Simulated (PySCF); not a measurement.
**[Nd(CH3)3]− at several levels of theory**

Computed with PySCF 2.14.0 (density fitting, no spin-orbit coupling) at the geometry relaxed with PBE0:

```xyz
13
[Nd(CH3)3]− (singlet in the valence; each metal's 4f electrons, 4 of them, lie in its core potential, out of spins and levels)
Nd    0.0000    0.0000    0.0030
C     2.7536   -0.0049    0.0018
H     3.1921    0.2881   -0.9802
H     3.2159    0.7025    0.7277
H     3.2178   -0.9908    0.2310
C    -1.3726    2.3872    0.0018
H    -1.8455    2.6204   -0.9802
H    -2.2163    2.4338    0.7277
H    -0.7509    3.2821    0.2310
C    -1.3811   -2.3822    0.0018
H    -1.3466   -2.9085   -0.9802
H    -0.9996   -3.1363    0.7277
H    -2.4670   -2.2913    0.2310
```

```tsv
level	basis	state	HOMO (eV)	gap (eV)	charge on Nd1 (e)	population of f-type functions on Nd1 (polarisation alone where 4f lies in the core)	dipole about the centre of mass (D)	largest force component (eV/Å)
PBE0	Nd lcecp-0-SVP with ECP50, C def2-SVP, H def2-SVP	singlet	–	–	0.71	0.01	0.06	0.01
TPSSh	the same	singlet	–	–	0.71	0.01	0.06	0.10
PBE0	Nd lcecp-0-TZVP with ECP50, C def2-TZVP, H def2-TZVP	singlet	–	–	1.36	0.02	0.04	0.37
```

In the lcecp rows the 4f levels are missing from HOMO and gap, and the state counts the valence alone.

Charges are Mulliken's, which hang on the basis. The relaxation used the grid (50, 194), these runs (75, 302) or, all-electron (x2c bases, spin-free X2C Hamiltonian), (99, 590).

Question: What does revPBE with Nd lcecp-0-SVP with ECP50, C def2-SVP, H def2-SVP give here?

Answer: state singlet, charge on Nd1 (e) 0.58, population of f-type functions on Nd1 (polarisation alone where 4f lies in the core) 0.01, dipole about the centre of mass (D) 0.06, largest force component (eV/Å) 0.29. Time: 8.8 s on 2 threads of Intel(R) Xeon(R) Platinum 8488C (Sapphire Rapids), with other jobs on the host, from an already converged density.

A frequency check found unstable modes (3, the lowest at -38 cm⁻¹), so the relaxed geometry is a saddle point, or these are noise. An lcecp potential fixes the number of 4f electrons, so in runs with it no electron can move into or out of that shell; real Nd(II) is rare or takes another configuration.
